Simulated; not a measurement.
C2H6OSSi can be A, `O/C([SiH3])=C/S`, or B, `S[SiH]1CCO1`.

Calculated with an electronic-structure code (gas phase, PBE0-D4/def2-TZVP geometries, no zero-point term in ΔE). CCSD(T)/CBS adds triple-zeta CCSD(T) − MP2 to the extrapolated MP2 energy (def2 sets, frozen cores). Functionals use def2-TZVPP. B3LYP here is the variant with VWN-RPA as its local correlation; programs differ in this. One conformer a species, not always the lowest.

**Question.** Which isomer does CCSD(T)/CBS put lower? Give the gap. (Best estimate.)

**Answer.** Computed: B, by 233.2 kJ/mol.

**Question.** Give E(B) − E(A) in kJ/mol with MP2/def2-TZVPP, ωB97M-V, CCSD(T)/def2-TZVPP, PBE-D4, B3LYP-D4, B2PLYP, PBE0-D4. (Best estimate.)

**Answer.** The program gave: MP2/def2-TZVPP -241.2, ωB97M-V -234.0, CCSD(T)/def2-TZVPP -230.6, PBE-D4 -217.4, B3LYP-D4 -216.5, B2PLYP -226.7, PBE0-D4 -233.2. None reverses the order clearly.

Largest T1 diagnostic: 0.013.

From PBE to PBE0 (25 % exact exchange), in def2-TZVPP and without D4, E(B) − E(A) moves by −15.7 kJ/mol.

Wall times of runs on species here (11 atoms): PBE-D4/def2-TZVPP single point (2 runs), 2.2 to 2.8 s each; PBE0-D4/def2-TZVP vibrational analysis, 2.8 min. They ran on 4 threads of Arm Neoverse V1 or Intel Xeon at 2.6 GHz. The hosts were shared, so the times are rough. The program was a development build.
